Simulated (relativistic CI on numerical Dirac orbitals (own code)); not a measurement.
## Es²⁺: 6s photoemission

Computed with this model: Dirac-Coulomb-Breit CI, orbitals from a KLI potential per configuration, QED by a radiative potential, valence Slater integrals scaled by 0.8, multiplet model of photoemission in the sudden approximation; configurations [Rn] 5f11 → [Xe] 4f14 5d10 5f11 6s 6p6; 300 K; Lorentzian 1.4 eV and Gaussian 0.6 eV FWHM. Energies are those of the free ion, without screening or charge transfer. The energies are binding energies and can lie tens of eV above those of solids. Without intra-shell correlation the exchange splitting of an s hole comes out too large, often by half or more. S is read from ⟨S²⟩ = S(S + 1).

Computed curve for free ion, scaled to 100 at the maximum (points under 2 are left out and the grid is thinned):

(Energy (eV), Intensity): (74.4, 2.1), (74.8, 2.4), (75.0, 2.6), (75.4, 3.0), (75.8, 3.6), (76.2, 4.3), (76.4, 4.7), (76.8, 5.8), (77.2, 7.3), (77.6, 9.6), (77.8, 11.1), (78.2, 15.6), (78.6, 23.2), (79.0, 37.2), (79.2, 48.0), (79.6, 76.8), (80.0, 98.9), (80.4, 95.2), (80.6, 87.5), (81.0, 70.5), (81.4, 52.3), (81.8, 39.1), (82.0, 36.2), (82.4, 37.7), (82.8, 44.8), (83.2, 45.3), (83.4, 41.0), (83.8, 29.5), (84.2, 20.8), (84.6, 14.6), (84.8, 12.2), (85.2, 8.6), (85.6, 6.3), (86.0, 4.9), (86.2, 4.4), (86.6, 3.6), (87.0, 3.0), (87.4, 2.5), (87.6, 2.4), (88.0, 2.0)

The ground state has S = 1.42, and the centroid lies at 81.05 eV.
